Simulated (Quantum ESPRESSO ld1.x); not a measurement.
Problem. Species: Fm LVI. Configuration: [Kr] 4d9. Method: Dirac Kohn-Sham, PBEsol, spin-unpolarised, spherical densities, point nucleus; open shells are shared between the two j in proportion to 2j + 1; computed with ld1.x of Quantum ESPRESSO 7.5. Some entries of the table are withheld. Estimate them.

orbital  occ.  eigenvalue (hartree)  <1/r> (bohr^-1)
1s1/2       2                   (1)            144.9
2s1/2       2              -1116.36            37.35
2p1/2       2              -1082.23              (2)
2p3/2       4              -867.079              (3)
3s1/2       2              -365.561            13.52
3p1/2       2              -350.465              (4)
3p3/2       4              -298.846              (5)
3d3/2       4              -276.454            10.07
3d5/2       6              -266.514            9.492
4s1/2       2              -163.331            6.225
4p1/2       2              -156.526            6.121
4p3/2       4              -139.911            5.021
4d3/2     3.6                   (6)            4.893
4d5/2     5.4                   (7)            4.689

Solution. 
(1) 1s1/2 eigenvalue (hartree): -5343.60
(2) 2p1/2 <1/r> (bohr^-1): 37.15
(3) 2p3/2 <1/r> (bohr^-1): 25.12
(4) 3p1/2 <1/r> (bohr^-1): 13.38
(5) 3p3/2 <1/r> (bohr^-1): 10.19
(6) 4d3/2 eigenvalue (hartree): -129.818
(7) 4d5/2 eigenvalue (hartree): -126.619

The calculation behind this needed 0.77 s of wall time on one thread (processor not recorded).
